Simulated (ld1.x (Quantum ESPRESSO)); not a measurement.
# Building the PAW potential for calcium (LDA (PZ), scalar-relativistic).

ld1.x (Quantum ESPRESSO) 7.5 input, shortened:

```
&input
   title='Ca', zed=20., rel=1, dft='PZ', iswitch=3,
   config='[Ar] 3d0 4s1.75 4p0.25'
 /
 &inputp
   pseudotype=3, lpaw=.true., tm=.true., lloc=-1, rcloc=2.15,
   nlcc=.false.,
   which_augfun='PSQ', rmatch_augfun_nc=.true.
 /
6
3S  1  0   2.00   0.00  1.55  1.60  0.0
4S  2  0   1.75   0.00  1.55  1.60  0.0
3P  2  1   6.00   0.00  1.75  2.05  0.0
4P  3  1   0.25   0.00  1.75  2.05  0.0
3D  3  2   0.00   0.00  2.65  3.05  0.0
3D  3  2   0.00   4.80  2.65  3.05  0.0
 &test
   configts(1)='3s2 3p6 3d0 4s1.75 4p0.25'
 /
```

All-electron outer shells of the reference configuration (LDA (PZ), scalar-relativistic, ld1.x):

```
shell  level (eV)  outermost node (bohr)  outermost maximum (bohr)
   2s     -413.48                   0.10                      0.30
   2p     -334.95                      –                      0.25
   3s      -47.18                   0.45                      0.99
   3p      -28.33                   0.42                      1.04
   4s       -4.05                   1.43                      3.29
   3d       -2.42                      –                      1.27
   4p       -1.59                   1.62                      4.34
```

Question: Does the generator finish with these settings?

Answer: Yes, a potential is produced and its reference levels are reproduced.

Question: Estimate the cutoffs (Ry, on a coarse ladder) from which the occupation-weighted sum of valence levels, in a spherical-Bessel basis at the reference potential, stays within 10 and 1 mRy of its value at 400 Ry.

Answer: 21 Ry and 35 Ry.

Question: What does a ghost test show?

Answer: No extra level below or beside the all-electron valence levels (s, p, d, f tested).

Question: Is the overlap operator S = 1 + Σ q|β⟩⟨β| positive definite (Bessel basis up to 400 Ry)?

Answer: Yes: its lowest eigenvalue is 0.15 (p channel).

Question: Tests: 3s2 3p6 3d0 4s2 4p0; 3s2 3p6 3d0 4s1 4p0; 3s2 3p6 3d0 4s0 4p0; 3s2 3p6 3d1 4s1 4p0; 3s2 3p6 3d0 4s1.5 4p0; 3s2 3p6 3d0 4s0 4p1; 3s1 3p6 3d0 4s2 4p0. Which has the largest error in its energy relative to the reference configuration, and how large is it?

Answer: 3s2 3p6 3d1 4s1 4p0, with -29 meV (all-electron minus pseudo) on +1.63 eV.

Time and hardware: the calculation behind this took 4.1 s (wall time) on one thread (processor not recorded).
